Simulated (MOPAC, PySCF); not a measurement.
C8H6O2S, SMILES `c1ccc2=CS(=O)(C=c2c1)=O`, neutral singlet in the gas phase. 

Z-matrix (Å, degrees):
```
C
C 1 1.3643
H 2 1.0966 1 130.04
C 1 1.4470 2 127.77 3 0.00
C 4 1.3692 1 119.85 2 180.00
H 4 1.0998 5 121.21 1 180.00
H 5 1.1004 4 119.85 6 0.00
C 5 1.4529 7 118.56 4 -180.00
C 8 1.3692 5 121.59 7 -180.00
H 9 1.0998 8 121.21 5 180.00
H 8 1.1004 9 119.85 10 0.00
C 9 1.4470 10 118.94 8 180.00
C 12 1.3643 9 127.77 10 0.00
H 13 1.0966 12 130.04 9 0.00
S 2 1.7958 3 120.01 1 -180.00
O 15 1.4819 2 110.34 3 -67.11
O 15 1.4819 16 119.50 2 -129.47
```
Charge 0, spin multiplicity 1.

All levels are single points at this geometry (PBE-D3(BJ)/def2-SVP); Pople sets use spherical d functions. Orbital energies aren't observables, and empty levels follow the basis.

M06-2X/6-31G* in PySCF gives gap (eV) = 4.88.

**Question.** Estimate the gap (eV) from each of these levels: PBE-D3(BJ)/def2-TZVP in PySCF; B3LYP/6-31G* in PySCF; HF/STO-3G in PySCF; PM3 in MOPAC; PM7 in MOPAC.

**Answer.** 
| level | gap (eV) |
|---|---|
| PBE-D3(BJ)/def2-TZVP in PySCF | 1.45 |
| B3LYP/6-31G* in PySCF | 2.78 |
| HF/STO-3G in PySCF | 9.52 |
| PM3 in MOPAC | 7.27 |
| PM7 in MOPAC | 7.32 |
